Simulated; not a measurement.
Reactions of CH₇GeNO, SMILES `OC[NH][GeH3]`.

Isolated molecules relaxed with PBE0-D4/def2-TZVP; ΔE leaves out vibrations. CCSD(T)/CBS adds triple-zeta CCSD(T) − MP2 to the extrapolated MP2 energy (def2 sets, frozen cores). This one scheme is used for every species, atoms too. No spin–orbit coupling; open shells (•) take unrestricted orbitals. Spin–orbit coupling would lower the free atoms: a little for C, O; clearly for Ge. Bonds to Ga, Ge are less sure, by a few kJ/mol each and by 10 to 20 or more in all where they break to atoms, as the def2 sets lack core-valence functions. Scalar relativity is left out up to krypton. Each species was taken in one conformer, which may not be the lowest.

```tsv
reaction	CCSD(T)/CBS(def2) (kJ/mol)
`OC[NH][GeH3]` → C• + Ge• + 7 H• + N• + O•	3647
`OC[NH][GeH3]` → `[NH2][GeH2][CH2]O`	-29
`OC[NH][GeH3]` + `[AlH2][SH]` → `[SH][GeH3]` + `OC[NH][AlH2]`	?
`OC[NH][GeH3]` → `N[CH](O)[GeH3]`	48
`OC[NH][GeH3]` → `[CH2]O`• + `[NH][GeH3]`•	402
`OC[NH][GeH3]` → `NC[O][GeH3]`	?
`OC[NH][GeH3]` + H₂ → `C[NH][GeH3]` + H₂O	?
`OC[NH][GeH3]` + `[OH][GaH][F]` → `O[CH2][Ga]([OH])[F]` + `[NH2][GeH3]`	-18
`OC[NH][GeH3]` + H₂S → `SC[NH][GeH3]` + H₂O	-24
`OC[NH][GeH3]` → `N[CH2][GeH2][OH]`	-65
```

Problem. Fill in the missing values. (Best estimate.)

Solution. Computed: `OC[NH][GeH3]` + `[AlH2][SH]` → `[SH][GeH3]` + `OC[NH][AlH2]`: -22.0 kJ/mol; `OC[NH][GeH3]` → `NC[O][GeH3]`: -24.7 kJ/mol; `OC[NH][GeH3]` + H₂ → `C[NH][GeH3]` + H₂O: -79.1 kJ/mol.

Largest T1 diagnostic: 0.016, for `[CH2]O`•.

Wall times of runs on species here (2 to 11 atoms): PBE0-D4/def2-TZVP relaxation (18 runs), 0.15 s to 1.8 min each; PBE0-D4/def2-TZVP vibrational analysis (12 runs), 0.15 s to 2.8 min each. They ran on 2 to 4 threads of various AMD EPYC and Arm Neoverse processors (where recorded). Some hosts were shared, so the times are rough. The program was a development build.
